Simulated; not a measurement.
Reactions of CH₅NOSn (`N[C](=O)[SnH3]`).

Isolated molecules relaxed with PBE0-D4/def2-TZVP; ΔE leaves out vibrations. CBS: MP2 limit from def2 TZ/QZ plus the TZ coupled-cluster correction, frozen cores. This one scheme is used for every species. Double bonds are as drawn, so ΔE can hold a change between cis and trans. Functionals use def2-TZVPP. B3LYP here is the variant with VWN-RPA as its local correlation; programs differ in this. Elements past krypton have def2 core potentials. For Ge, I, Sn outer-core shells are correlated without core-valence functions, which leaves a few kJ/mol of doubt a bond. Scalar relativity is left out up to krypton. Each species was taken in one conformer, which may not be the lowest.

```csv
reaction,PBE-D4 (eV),B3LYP-D4 (eV),r2SCAN-D4 (eV),PBE0-D4 (eV)
`N[C](=O)[SnH3]` + CH₃NH₂ → `CNC(N)=O` + `[SnH4]`,-0.43,-0.47,-0.53,-0.54
`N[C](=O)[SnH3]` + `N=C=O` → `O=C=[N][SnH3]` + `NC=O`,-0.56,-0.70,-0.66,-0.68
`N[C](=O)[SnH3]` + `Cl[SiH2]O[SiH2]Cl` → `Cl[SiH2][O][SnH3]` + `NC(=O)[SiH2]Cl`,0.57,0.64,0.62,0.61
`N[C](=O)[SnH3]` + HI → `[SnH3][I]` + `NC=O`,-1.31,-1.39,-1.40,-1.43
`N[C](=O)[SnH3]` + `FC[SiH2][SiH2]F` → `FC[SiH2][SnH3]` + `NC(=O)[SiH2]F`,-0.46,-0.51,-0.51,-0.51
`N[C](=O)[SnH3]` + `[SiH3]S` → `[SiH3][S][SnH3]` + `NC=O`,-0.88,-0.93,-0.93,-0.97
`N[C](=O)[SnH3]` + `[OH][GeH2][SH]` → `[SH][SnH3]` + `N[C](=O)[GeH2][OH]`,-0.10,-0.12,-0.12,-0.13
`N[C](=O)[SnH3]` + `C[SiH]1CO1` → `[SnH3][SiH]1CO1` + `CC(N)=O`,-0.26,-0.23,-0.24,-0.32
`N[C](=O)[SnH3]` + `O[SiH3]` → `[SiH3][O][SnH3]` + `NC=O`,-0.47,-0.60,-0.57,-0.54
`N[C](=O)[SnH3]` + `C/C=[CH]/[AlH2]` → `[AlH2]/[CH]=[CH]/[SnH3]` + `CC(N)=O`,0.01,-0.05,-0.04,-0.07
```

Give the CCSD(T)/CBS values in the same order. (Best estimate.)

Computed: -0.42, -0.75, 0.60, -1.45, -0.54, -0.98, -0.15, -0.25, -0.63, -0.13 eV.

Largest T1 diagnostic: 0.018, for `N=C=O`.

Wall-clock times of runs on species here (2 to 11 atoms): PBE-D4/def2-TZVPP single point (27 runs), 0.35 to 4.4 s each; PBE0-D4/def2-TZVPP single point (27 runs), 0.3 to 5.5 s each; B3LYP-D4/def2-TZVPP single point (27 runs), 0.4 to 8.5 s each; PBE0-D4/def2-TZVP relaxation (27 runs), 1.9 to 94 s each; PBE0-D4/def2-TZVP vibrational analysis (21 runs), 3.6 s to 3.8 min each; CCSD(T)/def2-TZVPP single point (27 runs), 0.8 s to 5.4 min each. They ran on 2 to 4 threads of various AMD EPYC, Arm Neoverse and Intel Xeon processors (where recorded). Some hosts were shared, and the program was a development build.
